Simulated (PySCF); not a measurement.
**Substituent effects on heavy-element NMR**

GIAO PBE0/pcSseg-1 with x2c-TZVPall-2c (s decontracted) on the heavy atoms, X2C, PBE0-D3(BJ)/def2-SVP geometries, gas phase, PySCF. M is the heaviest atom of each compound, L the lightest kind of atom bonded to it; the spin change is spin–orbit less spin-free X2C; one conformer each, equivalent atoms averaged; a dash stands where the basis or a missing run makes a value unusable.

Known, with spin–orbit coupling:
```csv
compound,M,"σ(M), ppm","δ(M), ppm (reference)",L,"σ(L), ppm","spin change at L, ppm","size of Vzz(M), au"
(H2In-mu-NH2)2,In,3735,244 (InCl4-),H,23.82,-2.23,3.32
```

**Question.** Fill in the table for: (H2In-mu-NHMe)2; (H2In-mu-OH)2; (H2In-mu-PH2)2; (H2In-mu-SH)2.

**Answer.** 
| compound | M | σ(M), ppm | δ(M), ppm (reference) | L | σ(L), ppm | spin change at L, ppm | size of Vzz(M), au |
| --- | --- | --- | --- | --- | --- | --- | --- |
| (H2In-mu-NHMe)2 | In | 3733 | 247 (InCl4-) | H | 23.91 | -2.32 | 3.23 |
| (H2In-mu-OH)2 | In | 3788 | 191 (InCl4-) | H | 22.92 | -2.88 | 4.31 |
| (H2In-mu-PH2)2 | In | 3758 | 221 (InCl4-) | H | 23.96 | -1.87 | 3.68 |
| (H2In-mu-SH)2 | In | 3756 | 223 (InCl4-) | H | 23.63 | -2.14 | 4.45 |

Time and hardware: 10 timed runs behind this (inputs of 10 to 18 atoms) took 69 s to 9.2 min of wall time each (median 3.1 min), on one thread of various Arm Neoverse and Intel Xeon processors. The hosts were shared with other jobs.
